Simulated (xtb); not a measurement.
GeI, charge +1, singlet, geometry from GFN2-xTB (a state made from the parent by changing its charge); GFN2-xTB run with xtb 6.7.1.

xtb was given this input:
```
$ xtb mol.xyz --gfn 2 --chrg 1 --acc 30 --json

# file mol.xyz
2

Ge    -0.00000000    -0.00000000    -1.52512381
I      0.00000000     0.00000000     0.92082947
```

### Question
Write the output that xtb gives for this input, abridged.

### Answer

```
   ID    Z sym.   atoms
    1   32 Ge     1
    2   53 I      2

           -------------------------------------------------
          |                Calculation Setup                |
           -------------------------------------------------

           -------------------------------------------------
          |                 G F N 2 - x T B                 |
           -------------------------------------------------

          ...................................................
          :                      SETUP                      :
          :.................................................:
          :  # basis functions                  20          :
          :  # atomic orbitals                  18          :
          :  # shells                            6          :
          :  # electrons                        10          :
          :  max. iterations                   250          :
          :  Hamiltonian                  GFN2-xTB          :
          :  restarted?                      false          :
          :  GBSA solvation                  false          :
          :  PC potential                    false          :
          :  electronic temp.          300.0000000     K    :
          :  accuracy                   30.0000000          :
          :  -> integral cutoff          0.2000000E+02      :
          :  -> integral neglect         0.3000000E-06      :
          :  -> SCF convergence          0.3000000E-04 Eh   :
          :  -> wf. convergence          0.3000000E-02 e    :
          :  Broyden damping             0.4000000          :
          :  net charge                          1          :
          :  unpaired electrons                  0          :
          ...................................................

 iter      E             dE          RMSdq      gap      omega  full diag
   1     -5.1019596 -0.510196E+01  0.538E+01    2.12       0.0  T
   2     -4.9969332  0.105026E+00  0.214E+01    5.80       1.0  T
   3     -5.1045235 -0.107590E+00  0.409E+01    2.11       1.0  T
   4     -5.3314889 -0.226965E+00  0.598E+00    3.57       1.0  T
   5     -5.3050530  0.264359E-01  0.591E+00    4.00       1.0  T
   6     -5.3349051 -0.298521E-01  0.261E+00    3.05       1.0  T
   7     -5.3369502 -0.204512E-02  0.143E+00    3.10       1.0  T
   8     -5.3372126 -0.262387E-03  0.123E+00    3.13       1.0  T
   9     -5.3392462 -0.203361E-02  0.175E-01    3.27       1.0  T
[...]
         :: total energy              -5.330429699355 Eh    ::
[...]
        11                         -0.3150433              -8.5728
        12                         -0.3150433              -8.5728
        13                         -0.2618130              -7.1243
        14                         -0.2618130              -7.1243
        15                         -0.2203304              -5.9955
        16                         -0.0999792              -2.7206
       ...                                ...                  ...
        18                          0.8972159              24.4145
      -------------------------------------------------------------
                  HL-Gap            0.1208763 Eh            3.2892 eV
             Fermi-level           -0.6394614 Eh          -17.4006 eV

     #   Z          covCN         q      C6AA      α(0)
     1  32 Ge       0.883     0.676   266.799    34.937
     2  53 I        0.883     0.324   348.971    32.248

 Mol. C6AA /au·bohr⁶  :       1213.864175
 Mol. C8AA /au·bohr⁸  :     111636.006815
 Mol. α(0) /au        :         67.185397

Wiberg/Mayer (AO) data.
largest (>0.10) Wiberg bond orders for each atom

 ---------------------------------------------------------------------------
     #   Z sym  total        # sym  WBO       # sym  WBO       # sym  WBO
 ---------------------------------------------------------------------------
     1  32 Ge   1.964 --     2 I    1.964
     2  53 I    1.964 --     1 Ge   1.964
 ---------------------------------------------------------------------------

Topologies differ in total number of bonds
Writing topology from bond orders to xtbtopo.mol

molecular dipole:
                 x           y           z       tot (Debye)
 q only:        0.000       0.000      -1.384
   full:       -0.000      -0.000      -4.084      10.380
molecular quadrupole (traceless):
                xx          xy          yy          xz          yz          zz
 q only:       -3.298       0.000      -3.298       0.000       0.000       6.596
  q+dip:       -4.362       0.000      -4.362      -0.000      -0.000       8.724
   full:       -2.047      -0.000      -2.047      -0.000      -0.000       4.095

           -------------------------------------------------
          | TOTAL ENERGY               -5.330429699355 Eh   |
          | GRADIENT NORM               0.000027418596 Eh/α |
          | HOMO-LUMO GAP               3.289210205298 eV   |
           -------------------------------------------------

normal termination of xtb
```
